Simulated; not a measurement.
PBE against CCSD(T) for [ScH2]+, multiplicity 1. Each level is taken at its own relaxed geometries (where no basis is named, def2-TZVP; correlated levels with the program's default frozen cores; DFT functionals carry a dispersion term only where D3 is named; B3LYP without a tag has the VWN-RPA local term).

The structure compared is the lowest at CCSD(T) among those that both levels reach and that pass the checks made (modes over 15 cm⁻¹, clear bonding, no singlet with degenerate open orbitals and, where defined, T1 under 0.022 for singlets or 0.03 for open shells and <S²> within 0.1 of the pure value). Its geometry at CCSD(T):

```xyz
3

Sc     0.0000     0.0000    -0.6895
H      1.4014     0.0000     0.3448
H     -1.4014     0.0000     0.3448
```
Charge +1, spin multiplicity 1.

```json
[
 {"quantity": "mean Sc–H bond (Å)", "B3LYP/6-31G*": "1.733", "HF": "1.750", "PBE": "1.737", "r2SCAN": "1.731", "MP2": "1.727", "CCSD(T)": "1.742", "PBE − CCSD(T)": "-0.005"},
 {"quantity": "highest mode (cm⁻¹)", "B3LYP/6-31G*": "1744", "HF": "1838", "PBE": "1712", "r2SCAN": "1756", "MP2": "1861", "CCSD(T)": "1792", "PBE − CCSD(T)": "-80"},
 {"quantity": "harmonic zero-point energy (kcal/mol)", "B3LYP/6-31G*": "5.63", "HF": "5.96", "PBE": "5.55", "r2SCAN": "5.71", "MP2": "6.00", "CCSD(T)": "5.79", "PBE − CCSD(T)": "-0.24"}
]
```

The ab initio and DFT runs are restricted. Only some starts were tried; other isomers or loose complexes may lie lower. Modes are matched by rank, not by symmetry. 

CCSD(T) is a level with limits of its own, so these are differences from it and not errors. Atoms up to krypton are treated without relativity. Differences are taken before rounding.
Like structures have the same bonds, angles within 12° and torsions within 30°; open shells and d-metal species must also agree within 0.045 Å and 12 % in the top mode, and such a diatomic may not be both longer by over 0.015 Å and stiffer by over 3 % at one level, to screen out the grossest mismatches of electronic state.
MP2, CCSD(T): Frozen core orbitals: 5, fewer than the noble-gas cores hold.
Bonds are judged by distance (1.2 times the sum of covalent radii, 1.32 for bridging hydrogen, 1.5 where pieces are held stiffly; atoms across a flat four-ring of two O, N, S or halogen bridges, and doubly bridged s-block atoms, are not joined).
